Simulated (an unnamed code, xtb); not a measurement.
## C3H5BN2O3: which of two isomers lies lower

Structure I is `COB(O)c1ncno1`, a singlet and structure II is `Cc1nc(B(O)O)no1`, a singlet. Both are isolated molecules in the gas phase, relaxed with B3LYP/def2-SVP; the shapes shown needn't be the lowest conformers.

I (Å):

```yaml
atoms:
  - { symbol: C, position_ang: [-2.4549, -0.7172, 2.7524] }
  - { symbol: C, position_ang: [-0.8767, -0.1958, 0.0782] }
  - { symbol: C, position_ang: [-0.0479, -1.8503, -0.9043] }
  - { symbol: B, position_ang: [-1.5989, 0.8663, 1.0159] }
  - { symbol: N, position_ang: [-0.7765, -1.4964, 0.1972] }
  - { symbol: N, position_ang: [0.2928, -0.8486, -1.6717] }
  - { symbol: O, position_ang: [-2.2588, 0.5546, 2.1511] }
  - { symbol: O, position_ang: [-1.5255, 2.1587, 0.6140] }
  - { symbol: O, position_ang: [-0.2496, 0.2436, -1.0309] }
  - { symbol: H, position_ang: [-1.9947, -1.5246, 2.1668] }
  - { symbol: H, position_ang: [-3.5373, -0.8990, 2.8470] }
  - { symbol: H, position_ang: [-2.0196, -0.7003, 3.7643] }
  - { symbol: H, position_ang: [-1.9830, 2.7526, 1.2251] }
  - { symbol: H, position_ang: [0.2373, -2.8748, -1.1440] }
```

II (Å):

```xyz
14

C    -2.1656   -1.9691    1.0112
C    -1.1398   -0.9197    0.7734
C     0.1671    0.7211    0.7777
B     0.9577    2.0493    1.1183
N    -0.8637    0.1315    1.4828
N     0.4961    0.0552   -0.3063
O     1.9509    2.4643    0.2863
O     0.6377    2.7524    2.2277
O    -0.3598   -1.0301   -0.3199
H    -2.8722   -2.0204    0.1681
H    -1.6934   -2.9590    1.1103
H    -2.7127   -1.7326    1.9317
H     2.0705    1.8660   -0.4655
H     1.1871    3.5415    2.3299
```

Estimate E(II) − E(I) at the level CCSD(T)/def2-SVP + ΔMP2/def2-TZVPP.

Calculated at CCSD(T)/def2-SVP + ΔMP2/def2-TZVPP: E(II) − E(I) = −86.2 kJ/mol, so structure II lies lower.

How the difference moves with the method:

```json
{"level": "GFN2-xTB", "geometry": "GFN2-xTB", "E(II) − E(I) (kJ/mol)": "−44.4", "departure from the last row (kJ/mol)": "+41.8", "job, with rough time for the two": "optimisation"}
{"level": "HF/STO-3G", "geometry": "GFN2-xTB", "E(II) − E(I) (kJ/mol)": "−34.4", "departure from the last row (kJ/mol)": "+51.8", "job, with rough time for the two": "single point, 0.44 s"}
{"level": "r2SCAN-D4/def2-SVP", "geometry": "GFN2-xTB", "E(II) − E(I) (kJ/mol)": "−83.2", "departure from the last row (kJ/mol)": "+3.0", "job, with rough time for the two": "single point, 4.5 s"}
{"level": "B3LYP/def2-SVP", "geometry": "B3LYP/def2-SVP", "E(II) − E(I) (kJ/mol)": "−74.3", "departure from the last row (kJ/mol)": "+11.9", "job, with rough time for the two": "optimisation, 89 s"}
{"level": "HF/def2-SVP", "geometry": "B3LYP/def2-SVP", "E(II) − E(I) (kJ/mol)": "−85.6", "departure from the last row (kJ/mol)": "+0.6", "job, with rough time for the two": "part of the CCSD(T) run"}
{"level": "MP2/def2-SVP", "geometry": "B3LYP/def2-SVP", "E(II) − E(I) (kJ/mol)": "−87.5", "departure from the last row (kJ/mol)": "−1.3", "job, with rough time for the two": "part of the CCSD(T) run"}
{"level": "CCSD(T)/def2-SVP", "geometry": "B3LYP/def2-SVP", "E(II) − E(I) (kJ/mol)": "−82.9", "departure from the last row (kJ/mol)": "+3.3", "job, with rough time for the two": "single point"}
{"level": "CCSD(T)/def2-SVP + ΔMP2/def2-TZVPP", "geometry": "B3LYP/def2-SVP", "E(II) − E(I) (kJ/mol)": "−86.2", "departure from the last row (kJ/mol)": "", "job, with rough time for the two": "single point, 2.5 min"}
```

As drawn, II has 1 C–C, 1 O–H in place of 1 C–O, 1 C–H.

The levels shown agree on the order. The largest departure from CCSD(T)/def2-SVP + ΔMP2/def2-TZVPP is that of HF/STO-3G, 51.8 kJ/mol. The last row adds to CCSD(T) the change of the MP2 difference between the two basis sets, here −3.3 kJ/mol.

With thermal terms from frequencies at re-optimised GFN2-xTB minima (ideal gas, soft modes damped towards free rotors, one conformer each, 298.15 K, 1 atm): the zero-point term adds −0.7 kJ/mol; ΔH is −86.4 and ΔG −87.6 kJ/mol.

The correlated steps freeze 9 core orbitals. Programs: unnamed code, xtb 6.7.1; the last row on 4 threads of Arm Neoverse V1 on a shared host.
